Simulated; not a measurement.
Species: Cm3+. Configuration: [Rn] 5f7.

Calculated with a radial shooting solver on a logarithmic mesh with Libxc functionals: non-relativistic Kohn-Sham, RPBE, spin-polarised, spherical densities, point nucleus; open shells are filled with parallel spins first (spin-orbit coupling, left out, can overturn this in heavy ions); relativity is left out, which matters for an element this heavy.

Energy parts (eV):
part                       energy
total                  -772703.97
kinetic                 772556.68
electron-nucleus      -1830774.06
Hartree                 298215.95
exchange-correlation    -12702.54

Orbitals (lengths in bohr, moments of r in powers of bohr; <r^-3> diverges for s and p1/2; r(max) is where P^2 peaks; r(90%) holds 90 % of the orbital's charge):
orbital  occ.  eigenvalue (eV)  <r^-3>  r(90%)   r(max)   <1/r>
1s down     1        -109773.9       -  0.0280  0.01046   95.44
1s up       1        -109773.9       -  0.0280  0.01046   95.44
2s up       1        -19225.12       -   0.101  0.05651   22.67
2s down     1        -19225.04       -   0.101  0.05651   22.67
2p up       3        -18627.79   32140  0.0893  0.04371   22.72
2p down     3        -18627.75   32140  0.0893  0.04371   22.72
3s up       1        -4931.175       -   0.237   0.1523   8.962
3s down     1        -4929.953       -   0.237   0.1523   8.963
3p up       3        -4636.433    7343   0.230   0.1426   8.929
3p down     3        -4635.314    7344   0.230   0.1426   8.930
3d up       5        -4086.159    1343   0.206   0.1109   8.885
3d down     5        -4085.345    1343   0.206   0.1109   8.886
4s up       1        -1289.519       -   0.491   0.3304   4.094
4s down     1        -1289.096       -   0.491   0.3304   4.094
4p up       3        -1151.427    1936   0.495   0.3266   4.020
4p down     3        -1150.968    1936   0.495   0.3267   4.020
4d up       5        -893.5437   327.0   0.499   0.3134   3.876
4d down     5        -892.9760   326.9   0.499   0.3135   3.876
4f up       7        -534.6765   86.24   0.495   0.2636   3.655
4f down     7        -533.7468   86.23   0.495   0.2638   3.655
5s up       1        -302.9875       -   0.993   0.6722   1.923
5s down     1        -298.9163       -   0.990   0.6708   1.931
5p up       3        -248.1037   476.6    1.04   0.6905   1.835
5p down     3        -243.8394   481.6    1.04   0.6888   1.843
5d up       5        -151.3817   67.94    1.17   0.7352   1.638
5d down     5        -146.7566   68.75    1.16   0.7326   1.645
6s up       1         -63.4119       -    2.20    1.428  0.8300
6s down     1         -60.4864       -    2.24    1.447  0.8099
6p up       3         -47.5936   79.43    2.46    1.554  0.7427
6p down     3         -45.3069   72.88    2.53    1.582  0.7207
5f up       7         -39.5446   10.03    1.71   0.8755   1.190
5f down     0         -35.0055   9.808    1.78   0.8724   1.173
6d up       0         -24.6410   6.982    3.42    1.971  0.5447
6d down     0         -23.5936   6.180    3.53    2.025  0.5237
7s up       0         -20.3610       -    4.83    3.270  0.3613
7s down     0         -19.8890       -    4.92    3.334  0.3552

The highest occupied level is 5f up at -39.545 eV. The density falls to 0.001 e/bohr^3 at r = 3.50 bohr. Spin moment in Bohr magnetons: 7. Summed over all electrons, <r^2> = 52.55 bohr^2, which gives a Langevin (diamagnetic) susceptibility term of -41.6 x 10^-6 cm^3/mol. For comparison, the ionisation energy in NIST's Atomic Spectra Database is 37.7 eV (semi-empirical). In exact Kohn-Sham theory the highest level is minus the ionisation energy, but local and semilocal functionals leave it too shallow, through self-interaction and a potential that decays too fast; potentials with the right tail come closer. The electron density at the nucleus is 6.396e+05 e/bohr^3. Virial ratio -V/T = 2.00019.

Timing: the calculation behind this needed 0.36 s (wall time) on one thread (processor not recorded).
